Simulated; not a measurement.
Cd I, configuration [Kr] 4d10 5s2.

Calculated with a radial shooting solver on a logarithmic mesh with Libxc functionals: non-relativistic Kohn-Sham, exchange-only B88, spin-unpolarised, spherical densities, point nucleus; relativity is left out, which matters for an element this heavy.

Energy parts (hartree):
part                    energy
total              -5465.19067
kinetic             5465.19067
electron-nucleus  -13014.16102
Hartree             2232.61405
exchange            -148.83437

Orbitals (lengths in bohr, moments of r in powers of bohr; <r^-3> diverges for s and p1/2; r(90%) holds 90 % of the orbital's charge):
orbital	occ.	eigenvalue (hartree)	<r^-3>	<r>	r(90%)	<1/r>
1s	2	-942.6983	-	0.03171	0.0564	47.48
2s	2	-136.9409	-	0.1373	0.211	10.82
2p	6	-127.6734	3557	0.1172	0.190	10.82
3s	2	-25.37490	-	0.3713	0.545	3.865
3p	6	-21.60951	633.0	0.3628	0.545	3.785
3d	10	-14.63658	99.52	0.3346	0.528	3.637
4s	2	-3.56061	-	0.9096	1.32	1.508
4p	6	-2.35509	107.3	0.9737	1.44	1.392
4d	10	-0.42663	10.25	1.279	2.05	1.060
5s	2	-0.16993	-	3.087	4.73	0.4152

The highest occupied level is 5s at -4.624 eV. The electron density at the nucleus is 7.769e+04 e/bohr^3. Virial ratio -V/T = 2.00000. Summed over all electrons, <r^2> = 53.32 bohr^2, which gives a Langevin (diamagnetic) susceptibility term of -42.2 x 10^-6 cm^3/mol. For comparison, the ionisation energy in NIST's Atomic Spectra Database is 8.994 eV (measured). In exact Kohn-Sham theory the highest level is minus the ionisation energy, but local and semilocal functionals leave it too shallow, through self-interaction and a potential that decays too fast; potentials with the right tail come closer.

Timing: the run behind this took 0.11 s of wall time on one thread (processor not recorded).
